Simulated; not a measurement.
Computed with an electronic-structure code on PBE0-D4/def2-TZVP structures; ΔE is electronic, products minus reactants. CCSD(T)/CBS adds triple-zeta CCSD(T) − MP2 to the extrapolated MP2 energy (def2 sets, frozen cores). This one scheme is used for every species. DFT in def2-TZVPP. B3LYP here is the variant with VWN-RPA as its local correlation; programs differ in this. HSE06 is defined as in plane-wave codes. For Ge outer-core shells are correlated without core-valence functions, which leaves a few kJ/mol of doubt a bond. Scalar relativity is left out up to krypton. Each species was taken in one conformer, which may not be the lowest.

Consider the redistribution: `N#[C][Ge]([F])([F])[F]` + `[OH][AlH][Cl]` → `[OH][Ge]([F])([F])[F]` + `N#[C][AlH][Cl]`.

```csv
level,ΔE (kJ/mol),difference from CCSD(T)/CBS
LDA (SPW92),37.0,5.7
PBE-D4,34.4,3.1
revPBE-D4,33.2,1.9
BLYP-D4,36.5,5.2
r2SCAN-D4,31.7,0.4
PBE0-D4,31.1,-0.2
B3LYP-D4,34.0,2.7
r2SCANh-D4,31.0,-0.3
r2SCAN0-D4,30.0,-1.3
HSE06-D4,30.7,-0.6
BHLYP-D4,30.7,-0.6
CAM-B3LYP-D4,33.9,2.6
ωB97X-V,30.0,-1.3
ωB97M-V,31.9,0.6
B2PLYP,33.4,2.1
PBE-QIDH,30.4,-0.9
BLYP,35.7,4.4
r2SCAN,31.6,0.3
PBE0,30.7,-0.6
B3LYP,33.3,2.0
r2SCANh,30.9,-0.4
r2SCAN0,29.8,-1.5
HSE06,30.4,-0.9
CAM-B3LYP,33.5,2.2
LC-ωPBE,32.3,1.0
RPA@PBE/def2-TZVPP,31.5,0.2
HF/def2-SVP,21.1,-10.2
MP2/def2-SVP,29.2,-2.1
CCSD/def2-SVP,27.5,-3.8
CCSD(T)/def2-SVP,27.8,-3.5
HF/def2-TZVPP,22.3,-9.0
MP2/def2-TZVPP,34.1,2.8
SCS-MP2/def2-TZVPP,33.0,1.7
CCSD/def2-TZVPP,31.6,0.3
CCSD(T)/def2-TZVPP,32.3,1.0
HF/def2-QZVPP,22.3,-9.0
MP2/def2-QZVPP,33.5,2.2
SCS-MP2/def2-QZVPP,32.5,1.2
HF/CBS(def2),22.3,-9.0
MP2/CBS(def2),33.0,1.7
CCSD(T)/CBS,31.3,0
```

**Question.** What do rigid-rotor, harmonic-oscillator terms from PBE0-D4/def2-TZVP frequencies (298.15 K, 1 bar) make of the CCSD(T)/CBS value? (Estimate.)

**Answer.** The program gave: ΔZPE = -1.1 kJ/mol, ΔH = +31.0 kJ/mol, ΔS = 21 J/(mol·K), ΔG = +24.6 kJ/mol.

Largest T1 diagnostic among the species: 0.013.

At CCSD(T), def2-SVP lies −3.5 kJ/mol from the extrapolated value and def2-TZVPP +1.0 kJ/mol. Leaving LDA and LC-ωPBE aside and taking each functional with its dispersion term where it has one, the values spread over 6.6 kJ/mol, from r2SCAN0-D4 to BLYP-D4. LDA lies +3.1 kJ/mol from PBE without D4.

CCSD(T)/CBS has its own doubt, a few kJ/mol and more with outer-core shells, so smaller differences from it don't rank the levels.

Wall-clock times of runs on species here (5 to 6 atoms): HSE06-D4/def2-TZVPP single point, 0.9 s on 2 threads; LC-wPBE/def2-TZVPP single point (3 runs), 1.4 to 1.6 s each on 2 to 4 threads; CAM-B3LYP-D4/def2-TZVPP single point (4 runs), 1 to 2.1 s each on 2 to 4 threads; r2SCANh-D4/def2-TZVPP single point (4 runs), 1.4 to 3.1 s each on 2 to 4 threads; MP2/def2-QZVPP single point (2 runs), 10 to 11 s each on 4 threads; CCSD(T)/def2-QZVPP single point (2 runs), 7 s to 3.2 min each on 2 threads, plus one NVIDIA H100 GPU for one of the runs. They ran on various AMD EPYC and Arm Neoverse processors (where recorded). Some hosts and some GPUs were shared with other jobs. The program was a development build.
